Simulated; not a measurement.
The numbers below are computed, except where a source is named.
The potassium ion K2+, configuration [Ne] 3p5 3d2 (not the ground configuration). Level of theory: Dirac Kohn-Sham, PBE, spin-unpolarised, spherical densities, point nucleus; open shells fill j = l - 1/2 first (a radial shooting solver on a logarithmic mesh with Libxc functionals).

Radial electron density D(r) = 4 pi r^2 rho(r):

r (bohr)  D(r) (e/bohr)
0.009067          3.431
0.01022           4.165
0.01162           5.089
0.0131            6.102
0.01489           7.348
0.01679           8.674
0.01893           10.15
0.02151           11.86
0.02426           13.57
0.02757           15.44
0.03108           17.17
0.03505           18.78
0.03983           20.27
0.04491           21.34
0.05104           22.01
0.05755           22.13
0.06489           21.74
0.07375           20.80
0.08315           19.56
0.0945            18.10
0.1066            16.87
0.1201            16.05
0.1365            15.87
0.154             16.46
0.1736            17.70
0.1973            19.47
0.2224            21.10
0.2528            22.26
0.285             22.36
0.3214            21.28
0.3653            18.87
0.4118            15.76
0.4681            12.13
0.5278            9.044
0.595             6.726
0.6763            5.322
0.7625            4.922
0.8667            5.124
0.9771            5.475
1.102             5.630
1.252             5.366
1.412             4.711
1.605             3.730
1.809             2.743
2.04              1.857
2.318             1.125
2.614            0.6537
2.971            0.3415
3.35             0.1743
3.777           0.08291
4.293           0.03402
4.84            0.01309
5.501          0.004018
6.202          0.001108

D(r) has 3 maxima, at r = 0.0557, 0.272, 1.09 bohr, and minima at 0.132, 0.769 bohr, inside which lie 2.17, 10.56 electrons.

Time and hardware: the run behind this took 0.13 s on one thread (processor not recorded).
